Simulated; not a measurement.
F2H4O3Si2 (`O[SiH](O)O[SiH](F)F`). Total charge 0; spin multiplicity 1.

Cartesian coordinates in Å:
```
O -1.095 0.495 1.772
Si 0.395 0.314 1.126
O 0.984 -1.196 1.290
O 0.196 0.720 -0.444
Si -0.228 0.198 -1.898
F -0.537 -1.358 -1.819
F 0.980 0.375 -2.899
H -1.213 0.274 2.696
H 1.394 1.202 1.735
H 0.520 -1.924 0.871
H -1.397 0.901 -2.430
```

What are the harmonic wavenumbers in cm⁻¹ at PBE0-D4/def2-TZVP (finite differences of forces, unscaled)? (An estimate is asked.)

Computed: 18, 30, 46, 219, 239, 246, 293, 321, 370, 419, 450, 617, 779, 789, 830, 845, 849, 883, 899, 960, 970, 974, 1155, 2304, 2337, 3909, 3930.

Is this a minimum?

Yes, all 27 modes are real.

Give the ideal-gas thermochemistry at 298.15 K and 1 bar (rigid rotor, harmonic oscillator; point group C1, symmetry number 1).

Zero-point energy 153.6 kJ/mol; H(298) − E = 181.0 kJ/mol; entropy 420.7 J/(mol·K), of which translation 171.0, rotation 121.1, vibration 128.6; G(298) − E = 55.5 kJ/mol. Modes under 100 cm⁻¹ are hindered rotations or soft bends, so the harmonic entropy is rough.

And at 400, 500, 600, 800 and 1000 K?


| T (K) | H − E (kJ/mol) | S (J/mol/K) | G − E (kJ/mol) |
| --- | --- | --- | --- |
| 400 | 196.5 | 465.5 | 10.3 |
| 500 | 213.9 | 504.1 | -38.2 |
| 600 | 232.6 | 538.2 | -90.3 |
| 800 | 273.0 | 596.2 | -204.0 |
| 1000 | 316.0 | 644.1 | -328.1 |

Wall times of runs on this molecule (11 atoms): PBE0-D4/def2-TZVP relaxation, 24 s; PBE0-D4/def2-TZVP vibrational analysis, 1.8 min. They ran on one NVIDIA H100 GPU, with 2 threads (processor not recorded). Some GPUs were shared, so the times are rough. The program was a development build.
